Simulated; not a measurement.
Relaxation of C₈H₂₁N₃Sn⁺, that is Sn(vinyl)(NHEt)3 with one electron fewer with UKS PBE-D4/def2-SVP.

```sh
$ dft run in.yaml --threads 2 --pin off --events-out ev --progress --plain --max-ram 32768MiB --backend cuda --devices 0, --max-vram 18GiB
```

```yaml
crystal:
  periodic: [false, false, false]
  atoms:
    - {symbol: Sn, position_ang: [-0.014887, 0.024178, 0.079830]}
    - {symbol: C, position_ang: [-0.312671, 0.036704, 2.215884]}
    - {symbol: C, position_ang: [0.742672, -0.124088, 3.037041]}
    - {symbol: H, position_ang: [-1.326856, 0.165783, 2.635192]}
    - {symbol: H, position_ang: [1.765060, -0.260453, 2.641292]}
    - {symbol: H, position_ang: [0.633245, -0.129494, 4.137665]}
    - {symbol: N, position_ang: [2.028003, 0.254488, -0.132902]}
    - {symbol: C, position_ang: [2.656990, -0.081438, -1.405875]}
    - {symbol: C, position_ang: [2.432906, 0.921040, -2.544297]}
    - {symbol: H, position_ang: [2.363193, 1.155663, 0.230608]}
    - {symbol: H, position_ang: [3.753419, -0.210975, -1.244058]}
    - {symbol: H, position_ang: [2.271797, -1.075694, -1.719495]}
    - {symbol: H, position_ang: [1.355239, 0.985324, -2.809248]}
    - {symbol: H, position_ang: [2.984878, 0.629343, -3.462956]}
    - {symbol: H, position_ang: [2.772652, 1.939293, -2.257200]}
    - {symbol: N, position_ang: [-1.251644, 1.338377, -0.952200]}
    - {symbol: C, position_ang: [-2.276294, 2.078705, -0.222564]}
    - {symbol: C, position_ang: [-1.778099, 3.217866, 0.676225]}
    - {symbol: H, position_ang: [-0.699013, 1.969107, -1.548035]}
    - {symbol: H, position_ang: [-3.011301, 2.491741, -0.954877]}
    - {symbol: H, position_ang: [-2.862014, 1.356118, 0.390813]}
    - {symbol: H, position_ang: [-1.100431, 2.832825, 1.468450]}
    - {symbol: H, position_ang: [-2.618237, 3.748955, 1.172535]}
    - {symbol: H, position_ang: [-1.209643, 3.967495, 0.084749]}
    - {symbol: N, position_ang: [-0.328477, -1.757058, -0.909794]}
    - {symbol: C, position_ang: [-0.197645, -3.034017, -0.218394]}
    - {symbol: C, position_ang: [-1.337659, -3.395644, 0.741730]}
    - {symbol: H, position_ang: [-1.193968, -1.704015, -1.461798]}
    - {symbol: H, position_ang: [-0.093628, -3.845464, -0.978309]}
    - {symbol: H, position_ang: [0.766845, -3.033308, 0.337210]}
    - {symbol: H, position_ang: [-1.414117, -2.652727, 1.564116]}
    - {symbol: H, position_ang: [-1.187563, -4.396539, 1.199575]}
    - {symbol: H, position_ang: [-2.312723, -3.412081, 0.209097]}
basis:
  gaussian: {orbitals: def2-SVP}
total_charge: 1
magnetization: {spin_polarized: true, initial_magnetization: 1}
hamiltonian: {xc: pbe, dispersion: d4}
scf: {lower_state_search: "off"}
output: {orbitals: {seedname: orbitals}}
relax: {f_tol: 0.03, max_steps: 70}
```

Run time 79 s (2 threads of AMD EPYC 7R13 on a shared host and a share (18 GiB) of an NVIDIA H100 80GB HBM3), peak host memory 0.95 GiB.

Positions (Å) and forces (eV/Å) at steps 1, 2, 3, 4, 5, 6, 7, 8 of 32:

```xyz
33
step=1 energy=-18905.8121 eV
Sn   -0.015    0.024    0.080    0.111   -0.120    0.922
C    -0.313    0.037    2.216   -0.157   -0.019    0.140
C     0.743   -0.124    3.037    0.179   -0.034   -0.276
H    -1.327    0.166    2.635   -0.023   -0.006   -0.159
H     1.765   -0.260    2.641   -0.021   -0.011    0.122
H     0.633   -0.129    4.138   -0.067    0.032   -0.065
N     2.028    0.254   -0.133   -0.070    0.355   -0.632
C     2.657   -0.081   -1.406    0.136   -0.475   -0.125
C     2.433    0.921   -2.544   -0.062    0.317    0.115
H     2.363    1.156    0.231    0.149    0.049    0.159
H     3.753   -0.211   -1.244   -0.064    0.027    0.065
H     2.272   -1.076   -1.719    0.074    0.020    0.046
H     1.355    0.985   -2.809    0.004   -0.017   -0.027
H     2.985    0.629   -3.463   -0.020   -0.060    0.124
H     2.773    1.939   -2.257    0.014   -0.026   -0.043
N    -1.252    1.338   -0.952    0.048    0.502    0.316
C    -2.276    2.079   -0.223   -0.475   -0.228    0.210
C    -1.778    3.218    0.676    0.322    0.160   -0.080
H    -0.699    1.969   -1.548   -0.074    0.045   -0.358
H    -3.011    2.492   -0.955    0.150   -0.029   -0.083
H    -2.862    1.356    0.391    0.073    0.009   -0.064
H    -1.100    2.833    1.468   -0.043   -0.012   -0.004
H    -2.618    3.749    1.173    0.008   -0.127   -0.109
H    -1.210    3.967    0.085   -0.046    0.008    0.038
N    -0.328   -1.757   -0.910   -0.198   -0.407    0.039
C    -0.198   -3.034   -0.218    0.386   -0.130    0.177
C    -1.338   -3.396    0.742   -0.293    0.105   -0.034
H    -1.194   -1.704   -1.462   -0.071   -0.094   -0.221
H    -0.094   -3.845   -0.978   -0.066    0.121   -0.073
H     0.767   -3.033    0.337   -0.037    0.033   -0.046
H    -1.414   -2.653    1.564    0.034   -0.027   -0.008
H    -1.188   -4.397    1.200    0.074    0.080   -0.097
H    -2.313   -3.412    0.209    0.024   -0.039    0.033
33
step=2 energy=-18905.9423 eV
Sn   -0.007   -0.004    0.163    0.127   -0.112   -0.202
C    -0.360   -0.018    2.267    0.082    0.079    0.137
C     0.689   -0.154    3.099    0.058    0.051   -0.015
H    -1.384    0.135    2.653    0.017    0.016   -0.112
H     1.717   -0.318    2.729   -0.012    0.045    0.081
H     0.566   -0.084    4.198   -0.031   -0.111   -0.089
N     2.016    0.315   -0.233   -0.098    0.236    0.068
C     2.670   -0.069   -1.480   -0.172   -0.012    0.052
C     2.483    0.959   -2.604    0.004    0.035   -0.085
H     2.427    1.170    0.182   -0.127   -0.231   -0.037
H     3.757   -0.214   -1.281   -0.052    0.019    0.027
H     2.274   -1.058   -1.792    0.007    0.033   -0.002
H     1.412    1.048   -2.890    0.058   -0.008    0.026
H     3.043    0.646   -3.507    0.004    0.008    0.001
H     2.848    1.967   -2.311    0.003   -0.059    0.008
N    -1.233    1.364   -0.849    0.320    0.522   -0.482
C    -2.277    2.106   -0.156   -0.031   -0.060   -0.016
C    -1.767    3.302    0.664    0.029    0.051    0.030
H    -0.792    1.937   -1.615   -0.299   -0.593    0.575
H    -3.009    2.464   -0.921    0.090   -0.022    0.062
H    -2.837    1.400    0.498    0.048    0.074   -0.011
H    -1.082    2.965    1.473   -0.046    0.019   -0.052
H    -2.620    3.832    1.135    0.010   -0.008   -0.004
H    -1.223    4.035    0.031   -0.046   -0.075    0.015
N    -0.341   -1.796   -0.854   -0.103    0.081   -0.167
C    -0.187   -3.078   -0.184   -0.034    0.013    0.024
C    -1.357   -3.459    0.734   -0.017   -0.059    0.050
H    -1.160   -1.778   -1.489    0.217    0.051    0.112
H    -0.067   -3.861   -0.971   -0.008    0.052    0.028
H     0.767   -3.068    0.387   -0.045   -0.014    0.005
H    -1.454   -2.736    1.572    0.003   -0.030   -0.027
H    -1.191   -4.466    1.169   -0.012    0.011    0.004
H    -2.320   -3.484    0.182    0.056    0.001   -0.006
33
step=3 energy=-18905.9631 eV
Sn   -0.004   -0.016    0.179    0.079   -0.038   -0.156
C    -0.335    0.018    2.282   -0.094   -0.063    0.168
C     0.696   -0.139    3.134   -0.019   -0.255    0.401
H    -1.381    0.083    2.641    0.133   -0.051   -0.075
H     1.746   -0.211    2.788   -0.140   -0.015    0.128
H     0.516   -0.264    4.237    0.138    0.256   -0.588
N     1.995    0.339   -0.253   -0.021    0.173   -0.006
C     2.643   -0.059   -1.497   -0.084    0.017    0.084
C     2.490    0.973   -2.623    0.006    0.017   -0.049
H     2.426    1.173    0.180   -0.108   -0.160   -0.050
H     3.725   -0.225   -1.287   -0.023    0.003   -0.007
H     2.230   -1.040   -1.811   -0.014    0.026    0.004
H     1.424    1.087   -2.917    0.048    0.005    0.022
H     3.050    0.645   -3.522    0.004    0.004    0.003
H     2.879    1.970   -2.327   -0.007   -0.040    0.002
N    -1.236    1.351   -0.818    0.187    0.392   -0.458
C    -2.273    2.115   -0.137    0.008   -0.074   -0.043
C    -1.758    3.334    0.646    0.037    0.039    0.016
H    -0.829    1.867   -1.634   -0.226   -0.404    0.485
H    -3.007    2.451   -0.908    0.053   -0.007    0.057
H    -2.827    1.430    0.542    0.040    0.055   -0.009
H    -1.068    3.019    1.458   -0.032    0.016   -0.047
H    -2.609    3.873    1.107    0.003   -0.003   -0.005
H    -1.221    4.048   -0.014   -0.031   -0.056    0.018
N    -0.317   -1.804   -0.846   -0.051    0.163   -0.069
C    -0.183   -3.086   -0.169   -0.059   -0.037    0.012
C    -1.368   -3.472    0.729    0.023   -0.026    0.000
H    -1.107   -1.785   -1.514    0.162    0.051    0.129
H    -0.049   -3.866   -0.955    0.003    0.027    0.032
H     0.759   -3.079    0.421   -0.025   -0.011    0.002
H    -1.481   -2.752    1.566   -0.009   -0.013   -0.011
H    -1.206   -4.479    1.165   -0.013    0.002    0.010
H    -2.320   -3.499    0.159    0.033    0.006    0.000
33
step=4 energy=-18905.9977 eV
Sn   -0.006   -0.029    0.192    0.016   -0.060   -0.061
C    -0.330   -0.019    2.297   -0.053   -0.100    0.097
C     0.696   -0.175    3.154   -0.029    0.088    0.358
H    -1.376    0.055    2.649    0.086    0.008   -0.032
H     1.747   -0.254    2.819   -0.087   -0.039    0.080
H     0.518   -0.206    4.260    0.094    0.010   -0.491
N     1.974    0.365   -0.263    0.035    0.114   -0.048
C     2.622   -0.039   -1.503   -0.063    0.004    0.063
C     2.492    0.992   -2.633    0.008    0.025   -0.014
H     2.406    1.191    0.177   -0.060   -0.076   -0.029
H     3.700   -0.219   -1.288   -0.006   -0.008   -0.010
H     2.198   -1.014   -1.819   -0.014    0.013    0.009
H     1.430    1.122   -2.931    0.032    0.011    0.013
H     3.053    0.655   -3.527    0.003   -0.003    0.011
H     2.895    1.982   -2.334   -0.005   -0.017   -0.005
N    -1.239    1.331   -0.806    0.075    0.214   -0.210
C    -2.265    2.114   -0.132   -0.006   -0.068   -0.038
C    -1.742    3.343    0.629    0.041    0.028   -0.008
H    -0.846    1.808   -1.641   -0.117   -0.216    0.273
H    -3.001    2.441   -0.902    0.028    0.000    0.034
H    -2.817    1.446    0.565    0.023    0.029   -0.005
H    -1.050    3.039    1.442   -0.012    0.012   -0.022
H    -2.589    3.892    1.087    0.004   -0.006   -0.007
H    -1.207    4.043   -0.046   -0.014   -0.028    0.012
N    -0.294   -1.809   -0.840   -0.045    0.090   -0.029
C    -0.182   -3.093   -0.162   -0.016   -0.054    0.015
C    -1.377   -3.477    0.723    0.001    0.006   -0.025
H    -1.072   -1.778   -1.518    0.090    0.009    0.054
H    -0.043   -3.872   -0.948    0.002    0.013    0.019
H     0.752   -3.095    0.439   -0.011   -0.001    0.000
H    -1.498   -2.757    1.559   -0.009   -0.006   -0.004
H    -1.224   -4.484    1.160   -0.003    0.005   -0.001
H    -2.321   -3.500    0.141    0.012    0.002    0.003
33
step=5 energy=-18906.0203 eV
Sn   -0.037   -0.094    0.238   -0.067   -0.109   -0.205
C    -0.329   -0.090    2.343   -0.056    0.109   -0.144
C     0.721   -0.155    3.177    0.050   -0.180    0.060
H    -1.367   -0.012    2.703   -0.012    0.030    0.047
H     1.759   -0.280    2.830    0.043    0.121    0.004
H     0.567   -0.133    4.267    0.010   -0.007    0.107
N     1.878    0.471   -0.297    0.068   -0.023    0.067
C     2.558    0.023   -1.497    0.019    0.110   -0.033
C     2.522    1.050   -2.639   -0.051   -0.047    0.007
H     2.267    1.325    0.125    0.013   -0.028   -0.043
H     3.621   -0.204   -1.242    0.012    0.009    0.010
H     2.113   -0.940   -1.816   -0.071   -0.028   -0.011
H     1.477    1.233   -2.967    0.032    0.001    0.001
H     3.091    0.674   -3.513    0.014    0.023    0.028
H     2.959    2.021   -2.331    0.039    0.004   -0.015
N    -1.236    1.284   -0.768    0.031   -0.189    0.012
C    -2.229    2.095   -0.101    0.003    0.164    0.026
C    -1.675    3.361    0.583   -0.034   -0.048   -0.011
H    -0.883    1.674   -1.654    0.006    0.010    0.030
H    -2.988    2.400   -0.855   -0.061   -0.010    0.004
H    -2.748    1.458    0.646   -0.057    0.062    0.022
H    -0.959    3.095    1.388    0.000    0.000   -0.012
H    -2.510    3.931    1.037    0.016    0.019    0.003
H    -1.161    4.020   -0.145   -0.008   -0.010    0.006
N    -0.270   -1.850   -0.828    0.037    0.080   -0.024
C    -0.194   -3.137   -0.146    0.033   -0.018    0.014
C    -1.420   -3.512    0.692   -0.020   -0.034    0.017
H    -1.017   -1.816   -1.535    0.024    0.037    0.001
H    -0.025   -3.918   -0.922    0.018    0.012    0.010
H     0.716   -3.132    0.491    0.006   -0.066    0.018
H    -1.572   -2.790    1.521   -0.013    0.010    0.005
H    -1.287   -4.517    1.140   -0.019   -0.003    0.000
H    -2.341   -3.534    0.074   -0.003   -0.002   -0.001
33
step=6 energy=-18906.0409 eV
Sn   -0.043   -0.115    0.251   -0.039   -0.014   -0.055
C    -0.317   -0.103    2.360   -0.033    0.001   -0.126
C     0.730   -0.173    3.198    0.113    0.053   -0.017
H    -1.360   -0.066    2.718    0.018   -0.016    0.052
H     1.780   -0.208    2.855   -0.097   -0.020    0.041
H     0.568   -0.182    4.288    0.024   -0.012    0.090
N     1.849    0.508   -0.317    0.011   -0.104    0.049
C     2.531    0.046   -1.508    0.056    0.156   -0.079
C     2.544    1.079   -2.649   -0.065   -0.061    0.041
H     2.240    1.359    0.108    0.031    0.041   -0.037
H     3.585   -0.215   -1.242   -0.025    0.007    0.000
H     2.057   -0.903   -1.834   -0.047   -0.028   -0.013
H     1.509    1.301   -2.990    0.075   -0.011    0.016
H     3.113    0.684   -3.516   -0.006    0.026    0.039
H     3.014    2.033   -2.334    0.022   -0.016   -0.012
N    -1.273    1.247   -0.738    0.068   -0.164   -0.056
C    -2.239    2.098   -0.078    0.026    0.165    0.093
C    -1.652    3.380    0.555   -0.023   -0.075   -0.075
H    -0.939    1.588   -1.651   -0.056    0.049    0.067
H    -3.008    2.391   -0.825   -0.065   -0.008   -0.005
H    -2.753    1.498    0.705   -0.012    0.073   -0.032
H    -0.924    3.131    1.356   -0.001   -0.005   -0.022
H    -2.469    3.977    1.007    0.025    0.005   -0.014
H    -1.142    4.007   -0.206   -0.031   -0.036    0.049
N    -0.228   -1.870   -0.814    0.001    0.036   -0.004
C    -0.190   -3.159   -0.127    0.044   -0.017    0.015
C    -1.443   -3.524    0.676   -0.017   -0.004   -0.019
H    -0.947   -1.828   -1.550    0.021   -0.003    0.013
H    -0.005   -3.941   -0.898    0.011    0.009    0.013
H     0.702   -3.167    0.537   -0.018   -0.040   -0.005
H    -1.614   -2.802    1.502   -0.007    0.013   -0.004
H    -1.331   -4.530    1.130   -0.013    0.004   -0.012
H    -2.346   -3.539    0.032    0.012   -0.002    0.014
33
step=7 energy=-18906.0520 eV
Sn   -0.051   -0.126    0.262   -0.019    0.035    0.086
C    -0.306   -0.118    2.376    0.015   -0.016   -0.072
C     0.744   -0.162    3.216    0.131   -0.025   -0.084
H    -1.348   -0.110    2.740    0.030    0.012    0.035
H     1.797   -0.189    2.873   -0.175    0.025    0.058
H     0.584   -0.181    4.307    0.017    0.007    0.044
N     1.832    0.526   -0.325   -0.034   -0.115    0.026
C     2.508    0.062   -1.518    0.061    0.136   -0.111
C     2.563    1.105   -2.650   -0.067   -0.029    0.066
H     2.223    1.377    0.096    0.034    0.085   -0.024
H     3.555   -0.230   -1.247   -0.066   -0.003   -0.010
H     2.009   -0.871   -1.855    0.003   -0.012   -0.001
H     1.538    1.364   -2.997    0.116   -0.022    0.034
H     3.128    0.698   -3.513   -0.023    0.020    0.039
H     3.064    2.041   -2.325   -0.013   -0.044   -0.014
N    -1.327    1.204   -0.715    0.071   -0.072   -0.050
C    -2.259    2.101   -0.057    0.042    0.100    0.145
C    -1.630    3.388    0.527   -0.015   -0.075   -0.138
H    -1.012    1.511   -1.648   -0.100    0.060    0.098
H    -3.040    2.388   -0.794   -0.037   -0.008   -0.013
H    -2.774    1.541    0.759    0.058    0.069   -0.104
H    -0.890    3.145    1.318   -0.002   -0.006   -0.023
H    -2.423    4.018    0.981    0.046   -0.027   -0.038
H    -1.123    3.982   -0.265   -0.058   -0.062    0.093
N    -0.182   -1.885   -0.800   -0.058   -0.031    0.000
C    -0.181   -3.177   -0.111    0.041   -0.005    0.017
C    -1.462   -3.529    0.655   -0.014    0.017   -0.054
H    -0.873   -1.836   -1.563    0.033   -0.054    0.031
H     0.019   -3.958   -0.879   -0.002    0.007    0.014
H     0.692   -3.202    0.580   -0.053    0.005   -0.039
H    -1.651   -2.805    1.476    0.002    0.008   -0.015
H    -1.377   -4.536    1.112   -0.003    0.022   -0.026
H    -2.347   -3.533   -0.016    0.041   -0.002    0.032
33
step=8 energy=-18906.0601 eV
Sn   -0.061   -0.140    0.278   -0.008    0.030    0.028
C    -0.297   -0.130    2.395    0.073   -0.010   -0.010
C     0.762   -0.156    3.226    0.078    0.078   -0.175
H    -1.334   -0.127    2.773    0.013   -0.012    0.017
H     1.811   -0.155    2.875   -0.133   -0.027    0.029
H     0.615   -0.158    4.317   -0.013   -0.022    0.101
N     1.813    0.542   -0.324   -0.032   -0.048    0.057
C     2.488    0.079   -1.517    0.067    0.115   -0.114
C     2.573    1.131   -2.638   -0.074   -0.010    0.069
H     2.192    1.407    0.082   -0.004    0.020   -0.040
H     3.528   -0.236   -1.242   -0.089   -0.004   -0.015
H     1.974   -0.844   -1.864    0.026    0.004    0.004
H     1.556    1.418   -2.991    0.136   -0.032    0.045
H     3.137    0.719   -3.500   -0.027    0.019    0.031
H     3.096    2.053   -2.303   -0.036   -0.068   -0.013
N    -1.363    1.164   -0.702    0.037   -0.036    0.037
C    -2.267    2.091   -0.042    0.040    0.075    0.165
C    -1.599    3.379    0.497   -0.046   -0.054   -0.149
H    -1.068    1.453   -1.646   -0.067    0.053    0.043
H    -3.062    2.373   -0.768   -0.010   -0.002    0.000
H    -2.774    1.559    0.799    0.093    0.079   -0.142
H    -0.845    3.139    1.277   -0.011   -0.008   -0.027
H    -2.369    4.035    0.957    0.069   -0.049   -0.053
H    -1.099    3.948   -0.319   -0.079   -0.083    0.119
N    -0.163   -1.897   -0.791   -0.026   -0.025    0.027
C    -0.180   -3.191   -0.104    0.022    0.009    0.030
C    -1.483   -3.532    0.631   -0.006   -0.008   -0.052
H    -0.834   -1.851   -1.572    0.023   -0.034    0.033
H     0.033   -3.972   -0.869   -0.009    0.006    0.020
H     0.677   -3.222    0.608   -0.076    0.012   -0.056
H    -1.686   -2.805    1.447    0.008   -0.002   -0.025
H    -1.417   -4.540    1.092   -0.006    0.035   -0.029
H    -2.353   -3.531   -0.060    0.066   -0.001    0.043
```

In the def2 sets Sn takes a core potential; there is no spin–orbit coupling. The relaxation made no stability test and no search for a lower SCF solution.
